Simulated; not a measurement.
Coupled-cluster diagnostics for the cluster CoSi₂⁻.

Geometry of the singlet (PBE-D4/def2-TZVPD):

```csv
atom,x (Å),y (Å),z (Å)
Co1,1.267,-1.331,1.009
Si2,0.024,-0.110,-0.092
Si3,-1.291,1.441,-0.917
```

Correlated methods freeze 15 core orbitals; core or outer-core shells of Co are correlated, in sets that lack core-valence functions. Another isomer (triplet) lies 3.40 eV lower at PBE0-D4/def2-TZVPD; other spin states weren't run for this one.

Q: Estimate the CCSD(T) correlation energy, the shares of MP2 and (T), T1 and the reference's ⟨S²⟩ for: charge -1, singlet, own geometry in def2-TZVPPD; and the rough time on 4 threads of Intel Xeon Platinum 8375C on a shared host.

A: 
```
                           state        basis  correlation (eV)  MP2 share (%)  (T) share (%)     T1  ⟨S²⟩ (pure)  wall time                  remarks
charge -1, singlet, own geometry  def2-TZVPPD           -26.836           99.7            6.3  0.042  0.00 (0.00)       78 s  restricted SCF unstable
```
Customary marks for T1 are 0.02 (closed shells), 0.045 (open shells) and about 0.05 (3d metals). T1 exceeds 0.02 in 1 of 1 rows and 0.045 in 0; the higher it lies, the less the single-reference result can be trusted.
